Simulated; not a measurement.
Species: Mt. Configuration: [Hg] 5f14 6p5.5 6d7 7s2 6f0.5 (fractional occupations, a model configuration).

All-electron calculation, scalar-relativistic Kohn-Sham, exchange-only LDA, spin-polarised, spherical densities, finite nucleus; open shells are filled with parallel spins first (spin-orbit coupling, left out, can overturn this in heavy ions); Fermi nuclear charge, rms radius 6.02 fm (estimated from 0.836 A^(1/3) + 0.57 fm). Program: a radial shooting solver on a logarithmic mesh with Libxc functionals.

Energy parts (hartree):
part                    energy
total              -43555.9228
kinetic             56321.1955
electron-nucleus  -114907.0863
Hartree             15645.1602
exchange             -615.1923

Orbitals (lengths in bohr, moments of r in powers of bohr):
| orbital | occ. | eigenvalue (hartree) | <r> | <1/r> |
|---|---|---|---|---|
| 1s up | 1 | -6554.062 | 0.01034 | 174.3 |
| 1s down | 1 | -6554.060 | 0.01034 | 174.3 |
| 2s up | 1 | -1316.403 | 0.04338 | 41.18 |
| 2s down | 1 | -1316.399 | 0.04338 | 41.18 |
| 2p up | 3 | -1008.862 | 0.04307 | 30.21 |
| 2p down | 3 | -1008.858 | 0.04307 | 30.21 |
| 3s up | 1 | -350.0017 | 0.1129 | 14.78 |
| 3s down | 1 | -349.9993 | 0.1129 | 14.78 |
| 3p up | 3 | -267.5997 | 0.1217 | 11.80 |
| 3p down | 3 | -267.5972 | 0.1217 | 11.80 |
| 3d up | 5 | -214.4704 | 0.1120 | 10.68 |
| 3d down | 5 | -214.4671 | 0.1120 | 10.68 |
| 4s up | 1 | -98.27641 | 0.2411 | 6.476 |
| 4s down | 1 | -98.27229 | 0.2411 | 6.476 |
| 4p up | 3 | -71.57561 | 0.2685 | 5.342 |
| 4p down | 3 | -71.57147 | 0.2685 | 5.342 |
| 4d up | 5 | -51.35731 | 0.2772 | 4.790 |
| 4d down | 5 | -51.35270 | 0.2772 | 4.790 |
| 4f up | 7 | -32.13521 | 0.2640 | 4.438 |
| 4f down | 7 | -32.13087 | 0.2640 | 4.439 |
| 5s up | 1 | -24.74447 | 0.4783 | 3.059 |
| 5s down | 1 | -24.73571 | 0.4783 | 3.059 |
| 5p up | 3 | -15.90664 | 0.5508 | 2.525 |
| 5p down | 3 | -15.89795 | 0.5507 | 2.525 |
| 5d up | 5 | -8.64827 | 0.6253 | 2.146 |
| 5d down | 5 | -8.63753 | 0.6249 | 2.147 |
| 6s up | 1 | -4.29971 | 0.9992 | 1.358 |
| 6s down | 1 | -4.25474 | 0.9954 | 1.364 |
| 6p up | 3 | -2.04202 | 1.256 | 1.042 |
| 5f up | 7 | -2.00214 | 0.7766 | 1.678 |
| 5f down | 7 | -1.97973 | 0.7727 | 1.685 |
| 6p down | 2.5 | -1.97179 | 1.250 | 1.049 |
| 7s up | 1 | -0.42343 | 2.568 | 0.4936 |
| 6d up | 5 | -0.37374 | 1.895 | 0.6811 |
| 7s down | 1 | -0.36718 | 2.662 | 0.4754 |
| 6d down | 2 | -0.29650 | 1.949 | 0.6686 |
| 7p up | 0 | -0.11401 | 4.056 | 0.3084 |
| 7p down | 0 | -0.09397 | 4.372 | 0.2844 |
| 7d up | 0 | -0.01253 | 23.34 | 0.04894 |
| 6f up | 0.5 | -0.00685 | 29.73 | 0.03629 |

The highest occupied level is 6f up at -0.186 eV. The configuration is held as typed, so some empty levels lie below it. Summed over all electrons, <r^2> = 550.4 bohr^2, which gives a Langevin (diamagnetic) susceptibility term of -436 x 10^-6 cm^3/mol. The density falls to 0.001 e/bohr^3 at r = 4.39 bohr.

Run time: the calculation behind this took 0.57 s of wall time on one thread (processor not recorded).
